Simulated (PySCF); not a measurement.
Stepwise substitution at one centre (In N(CH3)2-C2H5). Isolated molecules, 0 K electronic values unless said otherwise. One relaxed conformer stands for each flexible species; it need not be the lowest. Strings in code marks are SMILES.

Computed with PBE-D3(BJ)/def2-TZVP // PBE-D3(BJ)/def2-SVP (PySCF 2.14.0). All candidates: neutral, multiplicity 1. Excitations are Tamm–Dancoff values on a coarser integration grid. The basis has no diffuse functions, so Rydberg states are missing or too high.

* **HOMO–LUMO gap**: 3.64 eV
* **brightest of the four lowest singlets (TDA)**: 5.00 eV
* **S1 excitation (TDA)**: 3.71 eV

Q: Identify which member has these values.
(A) `C[CH2][In]([CH2]C)[CH2]C`
(B) `C[CH2][In]([CH2]C)[N](C)C`
(C) `C[CH2][In]([N](C)C)[N](C)C`

A: A, `C[CH2][In]([CH2]C)[CH2]C`. The others give `C[CH2][In]([CH2]C)[N](C)C`: 3.04 eV, 3.74 eV, 3.47 eV; `C[CH2][In]([N](C)C)[N](C)C`: 2.89 eV, 3.63 eV, 3.01 eV
